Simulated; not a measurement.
These are frozen-core CCSD(T)/cc-pVTZ // B3LYP-D3(BJ)/def2-TZVP values and carry that method's errors.

Input:
```yaml
crystal:
  periodic: [false, false, false]
  atoms:
    - { symbol: B, position_ang: [1.5552, 0.743354, -0.305656] }
    - { symbol: C, position_ang: [0.736824, -0.574764, -0.235431] }
    - { symbol: C, position_ang: [-0.594456, -0.548189, 0.524423] }
    - { symbol: B, position_ang: [-1.703056, 0.408099, 0.006145] }
    - { symbol: H, position_ang: [1.195192, 1.742257, 0.244669] }
    - { symbol: H, position_ang: [2.583767, 0.770528, -0.911535] }
    - { symbol: H, position_ang: [1.418401, -1.342037, 0.166115] }
    - { symbol: H, position_ang: [0.583452, -0.910649, -1.271766] }
    - { symbol: H, position_ang: [-1.047096, -1.550636, 0.58729] }
    - { symbol: H, position_ang: [-0.429653, -0.293922, 1.58235] }
    - { symbol: H, position_ang: [-1.550007, 1.087211, -0.966332] }
    - { symbol: H, position_ang: [-2.748566, 0.468749, 0.579729] }
basis:
  gaussian: { orbitals: cc-pVTZ }
correlation:
  method: ccsd_t
```

Output:

```
Functional definition: HF
1298 factors; integrals over basis functions are off by at most 1.0e-3 eV
mean field evaluation 1: about -3527.9740 eV, gradient 3.2e1 eV
mean field evaluation 2: about -3527.9713 eV, gradient 3.2e1 eV
mean field evaluation 4: about -3530.9699 eV, gradient 3.6e0 eV
mean field evaluation 8: about -3531.0203 eV, gradient 1.4e-1 eV
mean field evaluation 16: about -3531.0243 eV, gradient 4.3e-1 eV
mean field -3531.02044105 eV, -129.7626077971 hartree, gradient 2.4e-6 eV, S^2 0.000000; 0 other end points of the search recorded, 0 dependent functions left out
4 core orbitals not correlated
reference -3531.02044105 eV, -129.7626077971 hartree; 11, 11 occupied and 217, 217 virtual orbitals, 1298 factors
second order -15.07083018 eV of doubles, -0.00000000 eV of singles
cycle   1  -16.04166713 eV  change   -9.7e-1 eV  update   7.9e-2
cycle   2  -16.47901053 eV  change   -4.4e-1 eV  update   2.3e-2
cycle   3  -16.52646611 eV  change   -4.7e-2 eV  update   8.5e-3
cycle   4  -16.52221721 eV  change    4.2e-3 eV  update   2.4e-3
cycle   5  -16.52190878 eV  change    3.1e-4 eV  update   1.0e-3
cycle   6  -16.52166909 eV  change    2.4e-4 eV  update   3.5e-4
cycle   7  -16.52161316 eV  change    5.6e-5 eV  update   1.1e-4
cycle   8  -16.52163015 eV  change   -1.7e-5 eV  update   3.5e-5
cycle   9  -16.52162945 eV  change    7.0e-7 eV  update   1.1e-5
perturbative correction -0.59098215 eV, -0.0217181934 hartree
Total energy: -3548.13305265 eV, -130.3914846741 hartree
```

Cost: about 70 core-seconds (a rough figure).
